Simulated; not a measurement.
Born–Oppenheimer molecular dynamics of BFH$_{5}$NSi (9 atoms, charge 0, multiplicity 1). It starts at the highest image of a converged band. Of that band: The profile has 2 maxima (images 2, 6) with wells between them (image 4): this band takes more than one step, which may be the mechanism or a detour left from its start path. Neighbouring images differ by up to 2.6 eV, so the band resolves the path poorly. A vibrational analysis at the climbing image gives one clearly imaginary mode, 1271i cm⁻¹: a first-order saddle point.

All numbers below come from RKS PBE-D4/6-31G* in the program.

| Quantity | Value |
| --- | --- |
| ensemble | NVE (velocity Verlet) |
| time step | 0.5 fs |
| steps asked | 200 |
| starting velocities drawn for | 100 K |
| seed | 8348 |

Frames 5 fs apart, positions in Å, forces in eV/Å.

Velocities at 15.0 fs (Å/ps):

```
F -0.07 1.21 -1.07
B 6.86 -1.77 -1.48
N -4.68 1.96 -1.48
Si -3.09 -3.37 3.29
H 17.41 -5.08 -1.30
H 11.34 12.54 12.56
H 5.47 50.30 -42.41
H 17.62 10.28 11.22
H 27.06 -5.15 -15.17
```

```xyz
9
Properties=species:S:1:pos:R:3:forces:R:3 time_fs=15.0 energy_less_start_eV=-0.356 T=494
F 0.833 -0.583 -1.849 0.01 -0.10 -0.33
B 0.975 0.446 -1.042 0.80 0.30 0.35
N 0.017 0.557 0.064 -0.80 1.43 -0.61
Si -1.195 -0.888 0.860 -0.42 -0.90 0.74
H 1.842 1.290 -1.200 -0.18 -0.37 -0.06
H 0.165 1.385 0.684 -0.03 -0.59 -0.34
H -0.893 0.754 -0.458 0.57 0.12 0.48
H -0.237 -2.030 0.455 0.00 0.15 0.13
H -0.627 -0.684 2.301 0.04 -0.05 -0.35
9
Properties=species:S:1:pos:R:3:forces:R:3 time_fs=20.0 energy_less_start_eV=-0.467 T=615
F 0.833 -0.578 -1.857 0.08 -0.02 -0.29
B 1.016 0.439 -1.044 -0.17 -0.44 0.81
N -0.015 0.583 0.048 0.02 0.64 -1.72
Si -1.211 -0.908 0.879 0.01 -0.53 0.15
H 1.907 1.223 -1.210 0.14 0.02 0.03
H 0.208 1.345 0.683 0.19 0.25 0.49
H -0.754 0.990 -0.564 -0.23 -0.05 0.41
H -0.152 -1.968 0.516 -0.07 -0.06 -0.16
H -0.487 -0.708 2.209 0.03 0.19 0.28
9
Properties=species:S:1:pos:R:3:forces:R:3 time_fs=25.0 energy_less_start_eV=-0.441 T=587
F 0.834 -0.573 -1.868 0.17 0.12 -0.10
B 1.055 0.424 -1.029 -0.74 -0.65 0.40
N -0.046 0.623 0.009 0.88 1.66 -0.59
Si -1.228 -0.933 0.899 0.72 -0.09 0.19
H 1.996 1.150 -1.210 0.06 -0.01 0.27
H 0.282 1.299 0.747 -0.26 -0.69 -0.48
H -0.662 1.234 -0.583 -0.28 -0.45 0.53
H -0.087 -1.916 0.541 -0.21 -0.14 -0.34
H -0.348 -0.691 2.164 -0.33 0.24 0.11
9
Properties=species:S:1:pos:R:3:forces:R:3 time_fs=30.0 energy_less_start_eV=-0.488 T=639
F 0.837 -0.566 -1.881 0.19 0.07 -0.06
B 1.078 0.397 -1.005 -0.72 -0.05 -0.16
N -0.063 0.685 -0.043 0.67 0.11 -0.55
Si -1.238 -0.958 0.921 1.13 0.28 0.12
H 2.094 1.068 -1.147 -0.32 -0.35 0.45
H 0.320 1.170 0.765 0.05 0.31 0.38
H -0.663 1.386 -0.512 -0.22 -0.34 0.13
H -0.070 -1.895 0.492 -0.28 -0.08 -0.20
H -0.284 -0.621 2.147 -0.50 0.05 -0.11
9
Properties=species:S:1:pos:R:3:forces:R:3 time_fs=35.0 energy_less_start_eV=-0.489 T=641
F 0.842 -0.559 -1.894 0.10 -0.05 -0.28
B 1.083 0.367 -0.984 -1.16 0.10 -0.20
N -0.065 0.750 -0.100 0.43 0.03 1.29
Si -1.239 -0.981 0.944 0.55 0.49 -0.53
H 2.142 0.919 -0.982 0.30 -0.08 0.33
H 0.344 1.066 0.813 -0.43 0.18 -0.76
H -0.731 1.483 -0.409 0.31 -0.51 -0.09
H -0.115 -1.895 0.398 -0.07 -0.07 0.06
H -0.327 -0.538 2.115 -0.03 -0.08 0.19
9
Properties=species:S:1:pos:R:3:forces:R:3 time_fs=40.0 energy_less_start_eV=-0.431 T=575
F 0.849 -0.552 -1.912 -0.03 0.05 -0.55
B 1.067 0.339 -0.967 0.18 0.24 0.35
N -0.060 0.810 -0.139 -0.06 -0.96 0.53
Si -1.236 -1.000 0.962 -0.06 0.62 -0.80
H 2.218 0.731 -0.742 -0.59 -0.36 -0.02
H 0.312 1.039 0.771 0.32 0.68 0.60
H -0.771 1.500 -0.360 -0.25 -0.02 -0.59
H -0.176 -1.911 0.317 0.19 -0.04 0.28
H -0.379 -0.474 2.122 0.31 -0.21 0.21
9
Properties=species:S:1:pos:R:3:forces:R:3 time_fs=45.0 energy_less_start_eV=-0.494 T=645
F 0.855 -0.544 -1.935 -0.11 0.50 -0.45
B 1.052 0.315 -0.942 0.21 -0.75 0.67
N -0.055 0.859 -0.164 -0.60 0.41 1.35
Si -1.232 -1.014 0.974 0.13 0.83 -0.41
H 2.183 0.473 -0.506 -0.30 -0.01 -0.24
H 0.309 1.146 0.774 -0.34 0.25 -0.88
H -0.849 1.482 -0.433 0.70 -0.82 -0.15
H -0.196 -1.935 0.300 0.23 0.02 0.35
H -0.369 -0.464 2.168 0.10 -0.43 -0.23
9
Properties=species:S:1:pos:R:3:forces:R:3 time_fs=50.0 energy_less_start_eV=-0.692 T=865
F 0.859 -0.530 -1.965 -0.15 0.94 -0.01
B 1.040 0.275 -0.902 -0.45 -1.44 0.71
N -0.055 0.905 -0.173 0.34 -1.04 -0.43
Si -1.228 -1.020 0.982 0.36 0.73 -0.32
H 2.083 0.209 -0.316 0.28 0.28 -0.15
H 0.268 1.337 0.677 0.04 0.59 0.50
H -0.861 1.362 -0.569 -0.50 0.16 -0.34
H -0.166 -1.954 0.362 0.09 0.04 0.18
H -0.333 -0.547 2.171 0.00 -0.25 -0.13
9
Properties=species:S:1:pos:R:3:forces:R:3 time_fs=55.0 energy_less_start_eV=-0.729 T=905
F 0.862 -0.504 -1.994 -0.22 1.02 0.62
B 1.021 0.204 -0.847 0.08 -1.19 0.88
N -0.053 0.942 -0.183 -0.76 0.10 -0.71
Si -1.220 -1.021 0.988 0.41 0.51 -0.39
H 2.025 0.009 -0.177 -0.12 0.36 -0.46
H 0.197 1.617 0.586 -0.41 -0.84 -0.94
H -0.900 1.220 -0.753 1.03 -0.09 0.85
H -0.115 -1.965 0.462 -0.05 0.01 -0.19
H -0.292 -0.687 2.153 0.05 0.13 0.34
9
Properties=species:S:1:pos:R:3:forces:R:3 time_fs=60.0 energy_less_start_eV=-0.660 T=829
F 0.862 -0.466 -2.015 -0.20 0.79 1.36
B 1.000 0.108 -0.775 -0.57 -0.05 -0.28
N -0.058 0.970 -0.206 0.57 -2.24 -0.92
Si -1.209 -1.017 0.990 0.71 0.45 0.10
H 1.964 -0.114 -0.124 0.46 0.03 0.07
H 0.071 1.773 0.383 0.39 0.27 0.77
H -0.831 1.103 -0.824 -0.96 0.41 -0.72
H -0.075 -1.971 0.520 -0.11 0.09 -0.46
H -0.251 -0.801 2.196 -0.29 0.26 0.08
9
Properties=species:S:1:pos:R:3:forces:R:3 time_fs=65.0 energy_less_start_eV=-0.526 T=682
F 0.860 -0.418 -2.020 -0.13 0.22 1.69
B 0.971 0.011 -0.708 0.11 0.81 -0.92
N -0.061 0.971 -0.244 -1.29 -0.70 -1.08
Si -1.192 -1.009 0.993 0.60 0.46 0.22
H 1.976 -0.222 -0.076 -0.28 0.01 -0.10
H 0.007 1.885 0.264 0.34 -1.35 -0.05
H -0.845 1.050 -0.958 1.02 0.07 0.86
H -0.058 -1.953 0.475 -0.05 0.26 -0.42
H -0.272 -0.856 2.260 -0.31 0.23 -0.21
9
Properties=species:S:1:pos:R:3:forces:R:3 time_fs=70.0 energy_less_start_eV=-0.557 T=716
F 0.856 -0.368 -2.003 0.05 -0.50 1.18
B 0.942 -0.070 -0.660 0.00 1.25 -1.26
N -0.076 0.950 -0.297 0.76 -2.72 0.74
Si -1.171 -0.997 0.997 -0.15 0.49 -0.52
H 1.942 -0.328 -0.042 -0.26 0.02 0.06
H 0.031 1.804 0.205 0.31 0.59 1.00
H -0.762 1.031 -1.009 -1.04 0.34 -1.08
H -0.052 -1.873 0.334 0.05 0.35 -0.16
H -0.353 -0.856 2.286 0.29 0.19 0.03
```

Of the whole run (100 fs, mean temperature of the second half 858 K): The conserved energy stayed within 0.12 meV per atom of its start (net change 0.1 meV per atom), so the integration is sound. The system heated up, since it started high on the potential surface and ran downhill. A run of 0.1 ps of so small a system gives no equilibrium averages. The orbitals stay closed-shell, which can raise the energy where a bond breaks towards radicals; this wasn't checked here.

The run took 5.3 min on 1 CPU thread of a shared host.
